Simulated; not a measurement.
# ThO2(CO)4 in a box, plane waves

DFT PBE, scalar-relativistic, plane waves, PAW, molecule in a box. The geometry was relaxed with Gaussian bases (PBE0; Th Stuttgart RSC 1997 with ECP60, O def2-SVP, C def2-SVP).

```yaml
crystal:
  lattice:
    - [16.96, 0.0, 0.0]
    - [0.0, 16.94, 0.0]
    - [0.0, 0.0, 12.36]
  atoms:
    - { symbol: Th, position: [0.49540566, 0.5040856, 0.49997411] }
    - { symbol: O, position: [0.45594104, 0.54331877, 0.63587055] }
    - { symbol: O, position: [0.45594104, 0.54331877, 0.36407767] }
    - { symbol: C, position: [0.67064682, 0.53238135, 0.49997411] }
    - { symbol: O, position: [0.73472111, 0.54945573, 0.49997411] }
    - { symbol: C, position: [0.52552771, 0.66923967, 0.49997411] }
    - { symbol: O, position: [0.51226769, 0.73438843, 0.49997411] }
    - { symbol: C, position: [0.33060908, 0.47269894, 0.49997411] }
    - { symbol: O, position: [0.26533019, 0.48493802, 0.49997411] }
    - { symbol: C, position: [0.46549469, 0.32922314, 0.49997411] }
    - { symbol: O, position: [0.44645165, 0.26564345, 0.49997411] }
basis:
  ecutwfc: 420
  ecutrho_ratio: 4
kpoints:
  mp_grid: { grid: [1, 1, 1] }
hamiltonian:
  xc: pbe
scf:
  occupations: { method: gaussian, width: 0.01 }
output:
  forces: true
  eigenvalues: true
  populations: true
  hubbard: { sites: [{ species: Th, l: f }] }
```

Command:
```sh
dft run input.yaml --threads 4 --pin off --max-ram 8192MiB --backend cpu --events-out ev --progress --plain --runs-dir out
```
It took 13 s on 4 threads of Arm Neoverse N1 (shared host), peak memory 1.9 GiB.

Problem. How does the SCF go?

Solution. 
```
SCF iter   1: F=—  HF=-17637.054115 eV  |F-HF|=—  |Δ(HF+E_count)|=         —  Δρ=4.99e-3
preconditioner: auto → Resta (q_TF=auto, 1.397 Å⁻¹)  ε∞=1.2  [insulator: Δε(μ)=2.885 eV  Ē_g=9.228 eV  σ=0.010 eV  W_gap=1.00  n_s
SCF iter   2: F=—  HF=-17636.782923 eV  |F-HF|=—  |Δ(HF+E_count)|=   2.71e-1  Δρ=7.22e-3
SCF iter   3: F=—  HF=-17636.548338 eV  |F-HF|=—  |Δ(HF+E_count)|=   2.35e-1  Δρ=2.12e-3
SCF iter   4: F=—  HF=-17636.499133 eV  |F-HF|=—  |Δ(HF+E_count)|=   4.92e-2  Δρ=7.96e-4
...
SCF iter   6: F=—  HF=-17636.498186 eV  |F-HF|=—  |Δ(HF+E_count)|=   9.48e-5  Δρ=1.32e-4
SCF iter   7: F=—  HF=-17636.498498 eV  |F-HF|=—  |Δ(HF+E_count)|=   3.11e-4  Δρ=4.66e-5
SCF iter   8: F=—  HF=-17636.498596 eV  |F-HF|=—  |Δ(HF+E_count)|=   9.87e-5  Δρ=1.63e-5
SCF iter   9: F=—  HF=-17636.498672 eV  |F-HF|=—  |Δ(HF+E_count)|=   7.55e-5  Δρ=8.50e-6
SCF iter  10: F=-17636.498671 eV  HF=-17636.498671 eV  |F-HF|=1.45e-8  |Δ(HF+E_count)|=   6.96e-7  Δρ=1.67e-6
```

Problem. Which levels lie next to the highest filled one (eV, counted from it)?

Solution. Filled: -5.91, -5.63, -4.74, -4.73, -1.76, -1.66, -1.65, -0.81, -0.57, 0.00. Empty: 1.45, 1.69, 1.72, 1.84, 2.78, 2.80, 2.81, 3.08.

Problem. How is the f shell of Th1 filled?

Solution. Natural occupations, full = 1; each spin alike: 0.00, 0.02, 0.04, 0.04, 0.10, 0.12, 0.18; in all 1.00 e.

Problem. What forces are left at this geometry, relaxed with Gaussian bases (eV/Å)?

Solution. 
```
Th   0.40 -0.40  0.00
O   -0.18  0.18  0.47
O   -0.18  0.18 -0.47
C   -1.16 -0.29  0.00
O    1.07  0.27  0.00
C    0.16 -1.02  0.00
O   -0.18  0.99  0.00
C    1.02 -0.14  0.00
O   -0.98  0.16  0.00
C    0.33  1.16  0.00
O   -0.30 -1.07  0.00
```

The forces come from the other functional as well as from the basis.

No frequency check is given that shows the relaxed geometry to be a minimum, and it was reached by following one of several unstable modes of a saddle point.
